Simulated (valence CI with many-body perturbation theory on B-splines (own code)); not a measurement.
Sensitivity of CI+MBPT for At XLVI

Calculated by configuration interaction combined with many-body perturbation theory (CI+MBPT): four valence electrons over a frozen Dirac-Fock core [Kr], a basis of 6 s, 6 p, 5 d, 5 f, 1 g functions for each j, with the one-electron correlation potential Σ1 (screened to all orders), the two-electron term Σ2, the three-electron term Σ3, Breit, model QED; selected single and double excitations, second order for the rest, scaled by the run's own slope (own B-spline code, finite nucleus).

The last digits are not significant, and no measured levels were compared; by estimate large intervals hold to a few tenths of a per cent, small ones and those within an open d or f shell to about a per cent. Only levels of the ground parity were solved; by the run's estimate the other parity begins above the list, which can be wrong where configurations are misplaced.

The reference run has the lowest level (4d3/2^4) J=0 and an ionisation energy of 2374.68 eV. Its largest variational space holds 9031 state functions.

Levels are named by their leading jj configuration (3d3/2^4 stands for four electrons in 3d with j = 3/2), which in mixed levels can hold well under half, so a name can repeat and another be missing. Letters in brackets count levels of one name in rising energy.

Changed runs:
A. highest l in the core sums 6 → 5
B. highest l in the core sums 6 → 4
C. highest l with Σ1, explicit Σ2 and valence Breit (higher l get mean screening factors) 3 → 0; core polarisation of operators on → off
D. closed core [Kr] → [Kr] 4d1 (bad on purpose)

Excitation energies of the reference run in cm⁻¹, and shifts in cm⁻¹:

| Level | Reference | A | B | C |
| --- | --- | --- | --- | --- |
| (4d3/2^3 4d5/2) J=1 | 273206 | +3.3 | +114 | -1201 |
| (4d3/2^3 4d5/2) J=4 | 322484 | +15 | +214 | +3812 |
| (4d3/2^3 4d5/2) J=2 | 331840 | +3.6 | +74 | +1741 |
| (4d3/2^3 4d5/2) J=3 | 343968 | +4.6 | +115 | +3060 |
| (4d3/2^2 4d5/2^2) J=0 [a] | 580811 | +17 | +128 | -3234 |
| (4d3/2^2 4d5/2^2) J=2 [a] | 581558 | +14 | +149 | -1338 |
| (4d3/2^2 4d5/2^2) J=4 [a] | 594546 | +20 | +278 | +1349 |
| (4d3/2^2 4d5/2^2) J=3 [a] | 599198 | +13 | +212 | +740 |
| (4d3/2^2 4d5/2^2) J=5 | 617010 | +25 | +359 | +4551 |
| (4d3/2^2 4d5/2^2) J=6 | 631162 | +33 | +454 | +7100 |
| (4d3/2^2 4d5/2^2) J=1 | 633044 | +15 | +84 | +242 |
| (4d3/2^2 4d5/2^2) J=3 [b] | 645316 | +17 | +152 | +3027 |
| Ionisation energy (eV) | 2374.68 | +0.06 | +0.15 | +2.35 |

Run D: It gave no result: the perturbation theory needs a core of closed shells. The program said: "the core must hold closed shells only".

Run times: 4 of the runs behind this took 20 to 49 s of wall time each, on one thread of Intel Xeon Platinum 8259CL (Skylake/Cascade Lake). The hosts were shared with other jobs.
